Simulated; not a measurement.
All-electron atom: Es8+ in [Rn] 5f5. Calculated with a radial shooting solver on a logarithmic mesh with Libxc functionals: scalar-relativistic Kohn-Sham, PBE, spin-unpolarised, spherical densities, point nucleus.

Radial electron density D(r) = 4 pi r^2 rho(r):

r (bohr),D(r) (e/bohr)
0.001046,35.24
0.001208,41.59
0.001395,48.83
0.001598,56.51
0.001845,65.52
0.002131,75.39
0.002461,85.95
0.002842,96.99
0.003283,108.1
0.003791,119.0
0.004378,128.9
0.005056,137.2
0.005839,143.2
0.006744,146.5
0.007788,146.7
0.008995,143.8
0.01039,138.8
0.012,132.9
0.01385,128.4
0.01587,127.5
0.01833,132.0
0.02117,143.1
0.02445,159.6
0.02824,178.0
0.03261,193.1
0.03766,199.3
0.04349,194.1
0.05023,179.8
0.05801,164.5
0.067,157.8
0.07737,164.9
0.08936,181.4
0.1032,193.8
0.1192,188.7
0.1376,164.9
0.1577,138.2
0.1821,123.7
0.2103,129.6
0.2429,142.5
0.2805,141.3
0.324,118.4
0.3741,85.74
0.4321,61.42
0.499,51.84
0.5763,49.67
0.6656,45.36
0.7686,36.76
0.8877,27.57
1.025,20.77
1.184,15.98
1.367,11.63
1.567,7.527
1.809,3.870
2.089,1.553
2.413,0.4714
2.787,0.1034
3.218,0.01554
3.717,0.001520

D(r) has 4 maxima, at r = 0.00731, 0.0380, 0.107, 0.259 bohr, and minima at 0.0153, 0.0670, 0.187 bohr, inside which lie 1.81, 10.73, 30.17 electrons.

The run behind this needed 0.19 s of wall time on one thread (processor not recorded).
